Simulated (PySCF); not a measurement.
## Substituent effects on chemical shifts

Parent skeleton `[CH3:1][O:2][SiH2:3][O:4][CH3:5]`; one hydrogen on atom 3 is replaced by X. Hydrogens on one atom are averaged.

Method: GFN2-xTB structure, NMR shieldings at PBE0/pcSseg-1/GIAO, in PySCF 2.14 (non-relativistic Hamiltonian, in vacuum, averaged over atoms made equivalent by symmetry, fast rotation or ring inversion, one conformer).

References, each an isolated molecule treated in the same way: $^{13}$C (186.93 ppm), $^{29}$Si (349.16 ppm), $^{1}$H (31.72 ppm) against TMS; $^{17}$O (336.08 ppm) vs H2O.

Parent (X = H): C1/C5 51.6, O2/O4 17.6, Si3 -34.4, H(C1)/H(C5) 3.85, H(Si3) 4.73 ppm. Effects are Δδ = δ(X) − δ(H), positive for deshielding.

**Question.** Order these by the shift of H(Si3), most shielded first.
A. X = NHCHO
B. X = CHO
C. X = cPr

**Answer.** B (-0.31 ppm), C (+0.21 ppm), A (+0.38 ppm).

Unscaled 17O shifts of doubly bonded oxygen tend to come out too high, by tens of ppm or more. Experimental scales use liquid or dissolved standards, which lie at an offset from isolated H2O (liquid H2O: subtract about 36 ppm).

Run times: 6 timed runs behind this (PBE0/pcSseg-1 NMR shielding; inputs of 13 to 20 atoms) took 10 to 74 s of wall time each (median 42 s), on one thread of Arm Neoverse N1 or Arm Neoverse V1 (where recorded). Some hosts were shared with other jobs, which can slow a run.
